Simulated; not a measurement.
`FBOCF` → `COB(F)F`  (isomerisation)

Isolated molecules relaxed with PBE0-D4/def2-TZVP; ΔE leaves out vibrations. CCSD(T)/CBS adds triple-zeta CCSD(T) − MP2 to the extrapolated MP2 energy (def2 sets, frozen cores). Functionals use def2-TZVPP. One conformer a species, not always the lowest.

```csv
species,BHLYP-D4 energy (Eh)
`FBOCF`,-339.77860
`COB(F)F`,-339.85295
```

(1) Work out ΔE.

Largest T1 diagnostic among the species: 0.013.

## Answers

(1) ΔE = (-339.85295) − (-339.77860) = -0.07435 Eh = -46.7 kcal/mol. CCSD(T)/CBS gives -46.3 kcal/mol.

At CCSD(T), def2-SVP lies −1.1 kcal/mol from the extrapolated value and def2-TZVPP +0.3 kcal/mol. From r2SCAN to r2SCAN0 (25 % exact exchange), in def2-TZVPP and without D4, ΔE moves by −0.9 kcal/mol.

Wall times of runs on species here: CCSD(T)/def2-TZVPP single point (2 runs), 1.9 to 3.1 min each. They ran on 2 threads of Arm Neoverse N1 (where recorded). Some shared hosts; development build.
